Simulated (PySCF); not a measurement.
Structure problem from calculated spectra and properties.

Formula: C4H5Br.

| Item | Value |
| --- | --- |
| Couplings | largest of the computed one-bond spin–spin couplings (means over like bonds): 13C–1H +200.0, 13C–1H +174.5, 13C–1H +173.9, 13C–1H +173.6, 13C–1H +170.5, 13C–13C +105.4, 13C–13C +27.2, 13C–13C +26.5 Hz [B3LYP/pcJ-1 (pcSseg-1 on Br), spin–dipole term left out] |
| Valence photoelectron | vertical ionisation energy: 9.53 eV [ΔSCF B3LYP/def2-SVPD] |
| 13C NMR | chemical shifts (computed TMS as zero) by class: 137.3 (1 C), 111.9 (1 C), 30.0 (1 C), 19.0 (1 C) ppm [GIAO KT2/pcSseg-2] |
| Rotational structure | rotational constants A, B, C: 7.953, 1.771, 1.544 GHz [PBE0-D3(BJ)/def2-SVP] |
| XPS | C1s 290.5, C1s 291.0, C1s 291.1, C1s 291.9 eV [ΔSCF SCAN, pcX-2 on the ionised atom, pcseg-1 elsewhere, spin-free X2C] |
| Dipole | 1.87 D [B3LYP/def2-SVPD] |

Gas-phase values; electronic properties from PySCF, density fitting. Levels stand in brackets. Geometry: PBE0-D3(BJ)/def2-SVP; no solvent, vibrations or thermal averaging. Relativistic effects, spin–orbit coupling among them, are left out (core-ionisation runs apart) although an element past zinc is present. NMR classes are plain means over equivalent atoms (diastereotopic ones count apart unless rotation or inversion swaps them), as if these changed places fast.

Task: Give a SMILES that accounts for the data.

Result: Numbering: `[CH2:1]=[C:2]1[CH2:3][C@H:4]1[Br:5]`. Its formula, C4H5Br, gives 2 degrees of unsaturation: 1 ring and 1 π bond in the structure found. 4 carbons fall into 4 classes; from least to most shielded: fully substituted alkene carbon [C2] (137.3 ppm), terminal =CH2 carbon [C1] (111.9 ppm), sp3 C–Br carbon [C4] (30.0 ppm), allylic carbon [C3] (19.0 ppm). The couplings run between: +200.0 Hz, sp3 C–Br carbon [C4] and its hydrogen; +174.5 Hz, allylic carbon [C3] and its hydrogen; +173.9 Hz, terminal =CH2 carbon [C1] and its hydrogen; +173.6 Hz, terminal =CH2 carbon [C1] and its hydrogen; +170.5 Hz, allylic carbon [C3] and its hydrogen; +105.4 Hz, terminal =CH2 carbon [C1] and fully substituted alkene carbon [C2]; +27.2 Hz, fully substituted alkene carbon [C2] and sp3 C–Br carbon [C4]; +26.5 Hz, fully substituted alkene carbon [C2] and allylic carbon [C3]. The core levels belong to: C1s 290.5 eV, terminal =CH2 carbon [C1]; C1s 291.0 eV, fully substituted alkene carbon [C2]; C1s 291.1 eV, allylic carbon [C3]; C1s 291.9 eV, sp3 C–Br carbon [C4]. No core level of Br was computed. The hole state at 291.0 eV has ⟨S²⟩ = 0.84 against 0.75, so that value is less sure. The first electron is taken from the HOMO, whose largest Löwdin shares are 0.56 on the alkyl bromine, 0.13 on the fully substituted alkene carbon, 0.11 on the terminal =CH2 carbon and 0.10 on the sp3 C–Br carbon. The optimised geometry has point group C1 and is an asymmetric top. Structure: `C=C1C[C@H]1Br`. Computed isomers that give other values at the same levels: `C[C@H]1C=C1Br` (13C chemical shifts (computed TMS as zero) by class: 135.6 (1 C), 116.0 (1 C), 31.2 (1 C), 24.4 (1 C) ppm); `BrC=C1CC1` (13C chemical shifts (computed TMS as zero) by class: 130.3 (1 C), 115.4 (1 C), 11.6 (1 C), 7.5 (1 C) ppm); `C=C/C=C\Br` (13C chemical shifts (computed TMS as zero) by class: 136.7 (1 C), 133.9 (1 C), 124.1 (1 C), 120.3 (1 C) ppm). The assignments are read from this structure; whether some other isomer fits the data as well wasn't checked. The mirror image fits equally. NMR values of atoms bound to Br lack the spin–orbit term that these neighbours bring.

Cost: 8 timed runs behind this (inputs of 10 atoms) took 30 s to 3.3 min of wall time each (median 55 s), on one thread (processor not recorded). Of these: PBE0-D3(BJ)/def2-SVP geometry optimisation, 30 s; KT2/pcSseg-2 NMR shielding (4 runs), 50 to 75 s each; TDDFT B3LYP/def2-SVPD, 3.3 min. The times give a sense of scale, and aren't a controlled comparison.
